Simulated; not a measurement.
The numbers below are computed, except where a source is named.
Species: Te13+. Configuration: [Kr] 4d3.

Level of theory: scalar-relativistic Kohn-Sham, exchange-only LDA, spin-polarised, spherical densities, point nucleus; open shells are filled with parallel spins first (spin-orbit coupling, left out, can overturn this in heavy ions) (a radial shooting solver on a logarithmic mesh with Libxc functionals).

Energy parts (eV):
| part | energy |
|---|---|
| total | -183027.870 |
| kinetic | 191903.861 |
| electron-nucleus | -432118.782 |
| Hartree | 61422.370 |
| exchange | -4235.318 |

Orbitals (lengths in bohr, moments of r in powers of bohr; <r^-3> diverges for s and p1/2; r(max) is where P^2 peaks; r(90%) holds 90 % of the orbital's charge):
orbital  occ.  eigenvalue (eV)   r(max)  <r^-3>  r(90%)   <1/r>
1s up       1        -31876.53  0.01795       -  0.0500   55.52
1s down     1        -31876.50  0.01795       -  0.0500   55.52
2s up       1        -5130.893   0.1015       -   0.185   12.71
2s down     1        -5129.539   0.1014       -   0.185   12.71
2p up       3        -4637.707  0.08125    5390   0.171   12.18
2p down     3        -4636.624  0.08124    5392   0.170   12.18
3s up       1        -1239.504   0.2924       -   0.473   4.554
3s down     1        -1238.527   0.2924       -   0.472   4.556
3p up       3        -1079.256   0.2858    1029   0.479   4.338
3p down     3        -1078.206   0.2858    1029   0.479   4.339
3d up       5        -837.6124   0.2365   142.5   0.463   4.110
3d down     5        -836.2667   0.2366   142.5   0.463   4.111
4s up       1        -418.1026   0.6836       -    1.03   1.936
4s down     1        -413.3066   0.6825       -    1.03   1.938
4p up       3        -364.8302   0.7113   234.2    1.09   1.810
4p down     3        -360.0174   0.7102   234.5    1.10   1.811
4d up       3        -285.0180   0.7474   28.31    1.20   1.617
4d down     0        -280.2554   0.7465   28.31    1.20   1.617
5s up       0        -199.0330    1.374       -    1.94  0.9947
5s down     0        -196.1548    1.380       -    1.95  0.9858
5p up       0        -178.6443    1.459   77.58    2.06  0.9333
5p down     0        -176.0346    1.468   75.88    2.08  0.9238

The highest occupied level is 4d up at -285.02 eV. The density falls to 0.001 e/bohr^3 at r = 1.92 bohr.

Time and hardware: the calculation behind this took 0.14 s (wall time) on one thread (processor not recorded).
